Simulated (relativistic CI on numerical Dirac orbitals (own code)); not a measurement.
Electric-dipole lines of Cf96+

Computed by Dirac-Coulomb-Breit CI, separate exchange-only KLI orbitals for each configuration, QED by a radiative potential, unscaled Slater integrals (own radial code, finite nucleus).

CI space: 1s², 1s2s, 1s2p, 1s3s, 1s3p, 1s3d, 1s4s, 1s4p, 1s4d, 1s4f, 1s5s, 1s5p, 1s5d, 1s5f, 1s5g, 1s6s, 1s6p, 1s6d, 2s². Levels of other configurations are missing.

```
λ vac (Å)           Lower           Upper   A (s⁻¹)  log gf  S velocity/length
   0.5118   1s2p ³P°1 [3]   1s3d ³D2 [13]  5.85e+15    0.06               1.00
   0.5147   1s2p ³P°0 [4]   1s3d ³D1 [14]  3.89e+15   -0.33               1.00
   0.6639   1s2p ³P°2 [6]   1s3d ³D3 [16]  5.60e+15    0.41               1.00
   0.6661   1s2p ¹P°1 [7]   1s3d ¹D2 [17]  5.03e+15    0.22               1.00
   1.3394   1s3d ³D3 [16]  1s5f ³F°4 [45]  4.03e+14   -0.01               1.00
   1.4901   1s3p ³P°1 [9]   1s4d ³D2 [23]  4.36e+14   -0.14               1.00
   1.8450  1s3p ³P°2 [12]   1s4d ³D3 [27]  6.11e+14    0.34               1.00
   1.8470   1s3d ³D2 [13]  1s4f ³F°3 [26]  1.21e+15    0.64               1.00
   1.8493   1s3d ³D1 [14]  1s4f ³F°2 [28]  1.09e+15    0.45               1.00
   1.8503  1s3p ¹P°1 [15]   1s4d ¹D2 [29]  5.51e+14    0.15               1.00
   1.9481   1s3d ³D3 [16]  1s4f ³F°4 [30]  1.21e+15    0.79               1.00
   1.9496   1s3d ¹D2 [17]  1s4f ¹F°3 [31]  1.15e+15    0.66               1.00
   2.0223    1s2s ³S1 [2]   1s2p ³P°2 [6]  1.83e+14   -0.25               1.01
   3.9696  1s4p ³P°2 [22]   1s5d ³D3 [41]  1.24e+14    0.31               1.00
   3.9737   1s4d ³D2 [23]  1s5f ³F°3 [40]  2.17e+14    0.56               1.00
   3.9780   1s4d ³D1 [24]  1s5f ³F°2 [42]  1.96e+14    0.37               1.00
   3.9797  1s4p ¹P°1 [25]   1s5d ¹D2 [43]  1.12e+14    0.13               1.00
   4.1614  1s4f ³F°3 [26]   1s5g ³G4 [44]  3.73e+14    0.94               1.00
   4.1614   1s4d ³D3 [27]  1s5f ³F°4 [45]  2.29e+14    0.73               1.00
   4.1631  1s4f ³F°2 [28]   1s5g ³G3 [46]  3.55e+14    0.81               1.00
   4.1642   1s4d ¹D2 [29]  1s5f ¹F°3 [47]  2.18e+14    0.60               1.00
   4.2484  1s4f ³F°4 [30]   1s5g ³G5 [48]  3.76e+14    1.05               1.00
   4.2497  1s4f ¹F°3 [31]   1s5g ¹G4 [49]  3.65e+14    0.95               1.00
   6.8082    1s3s ³S1 [8]  1s3p ³P°2 [12]  2.99e+13    0.02               1.01
   6.9137   1s3p ³P°1 [9]   1s3d ³D2 [13]  1.96e+13   -0.15               1.00
   7.3149  1s5p ³P°2 [36]   1s6d ³D3 [58]  3.64e+13    0.31               1.00
   16.407   1s4s ³S1 [18]  1s4p ³P°2 [22]  7.31e+12    0.17               1.01
   16.631  1s4p ³P°1 [19]   1s4d ³D2 [23]  6.03e+12    0.10               1.01
   32.544   1s5s ³S1 [32]  1s5p ³P°2 [36]  2.39e+12    0.28               1.01
   32.962  1s5p ³P°1 [33]   1s5d ³D2 [37]  2.13e+12    0.24               1.01
```

Terms are leading LS components. Brackets give the number of a level in order of energy, since labels repeat. The list gives strong lines, with weight on those to low levels, among the lowest 59 of 60 levels, so that lines to higher ones, which can be the strongest, are missing. Levels whose partners in the same complex of configurations lie outside the list can be far off, and so can their lines. Rates are taken at the computed energies, electric ones in the length gauge. A velocity-to-length ratio far from 1 marks an uncertain rate.

At this charge energies of transitions that change n are usually good to better than 1 %, and those within a shell (Δn = 0) to a few per cent.

LS names give the leading component of a level, which can be under half, so a name can repeat, a term be missing and a line seem to break the LS rules.

A run of the calculation behind this took 3.9 s (wall time) on one thread (processor not recorded).
